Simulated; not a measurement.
Start from `NB(S)Br` and change one atom or group to get `COB(N)S`.

PBE0-D4/def2-TZVP geometries, multiplicity 1. Each molecule was computed in one conformer, which needn't be the lowest.

Scalar relativity is left out up to krypton.

```json
{"property": "HOMO–LUMO gap (ωB97M-V/def2-TZVPP) / eV", "`NB(S)Br`": "11.56"}
{"property": "HOMO–LUMO gap (PBE/def2-TZVPP) / eV", "`NB(S)Br`": "5.53"}
{"property": "HOMO–LUMO gap (B3LYP/def2-TZVPP) / eV", "`NB(S)Br`": "7.15"}
{"property": "HOMO–LUMO gap (PBE0/def2-TZVPP) / eV", "`NB(S)Br`": "7.70"}
{"property": "size of the dipole moment (PBE/def2-TZVPP) / D", "`NB(S)Br`": "1.86"}
{"property": "HOMO energy (PBE0/def2-TZVPP) / eV", "`NB(S)Br`": "-7.54"}
```

(1) What does the change do to each property? (Estimate.)

Results:

(1) The program gave:
```csv
property,`COB(N)S`,shift
HOMO–LUMO gap (ωB97M-V/def2-TZVPP) / eV,11.45,-0.11
HOMO–LUMO gap (PBE/def2-TZVPP) / eV,5.55,0.02
HOMO–LUMO gap (B3LYP/def2-TZVPP) / eV,7.15,0.00
HOMO–LUMO gap (PBE0/def2-TZVPP) / eV,7.72,0.02
size of the dipole moment (PBE/def2-TZVPP) / D,1.02,-0.84
HOMO energy (PBE0/def2-TZVPP) / eV,-7.07,0.47
```

Dipoles are sizes alone; their direction can turn.

B3LYP here is the variant with VWN-RPA as its local correlation; programs differ in this.

Spin–orbit coupling is left out; it splits and shifts lone-pair levels of the heavy atoms by tenths of an eV.

Positive LUMOs are unbound, so they and the gaps depend on the basis.

Wall times of runs on species here (7 to 11 atoms): PBE0-D4/def2-TZVPP single point (2 runs), 2.9 to 4.2 s each on 2 to 4 threads; B97M-V/def2-TZVPP single point, 9.5 s on 4 threads; PBE0-D4/def2-TZVP relaxation (2 runs), 39 to 54 s each on 2 to 4 threads; PBE0-D4/def2-TZVP vibrational analysis, 2.3 min on 4 threads. They ran on AMD EPYC 7R13 or Arm Neoverse V1. The hosts were shared, so the times are rough. The program was a development build.
